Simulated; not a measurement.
BH$_{7}$NSi$_{2}$, SMILES `BN([SiH2])[SiH3]` radical. Total charge 0; spin multiplicity 2.

```xyz
11

B     1.600    0.294    0.127
N     0.216    0.019    0.195
Si   -0.690    0.525    1.608
Si   -0.609   -0.842   -1.095
H     2.127    0.880    1.032
H     2.234   -0.056   -0.828
H    -2.131    0.587    1.228
H    -0.201    1.850    2.076
H    -1.525   -1.843   -0.489
H     0.398   -1.516   -1.946
H    -1.418    0.103   -1.907
```

**Question.** List the harmonic frequencies (cm⁻¹, unscaled) at PBE0-D4/def2-TZVP. (Best estimate.)

**Answer.** The calculation gave: 64, 128, 190, 231, 278, 405, 573, 649, 707, 734, 749, 835, 907, 939, 950, 962, 1019, 1070, 1204, 1349, 2175, 2215, 2228, 2231, 2259, 2556, 2639.

**Question.** Is this a minimum?

**Answer.** Yes, all 27 modes are real.

**Question.** Give the ideal-gas thermochemistry at 298.15 K and 1 bar (rigid rotor, harmonic oscillator; point group C1, symmetry number 1).

**Answer.** Zero-point energy 180.9 kJ/mol; H(298) − E = 202.1 kJ/mol; entropy 349.3 J/(mol·K), of which translation 164.7, rotation 109.8, vibration 69.0, electronic 5.8; G(298) − E = 97.9 kJ/mol. Modes under 100 cm⁻¹ are hindered rotations or soft bends, so the harmonic entropy is rough.

**Question.** Rotational constants (cm⁻¹)?

**Answer.** 0.2282, 0.1087, 0.07616.

Wall-clock times of runs on this molecule (11 atoms): PBE0-D4/def2-TZVP relaxation, 78 s; PBE0-D4/def2-TZVP vibrational analysis, 2.5 min. They ran on 4 threads of Arm Neoverse V1. The hosts were shared, and the program was a development build.
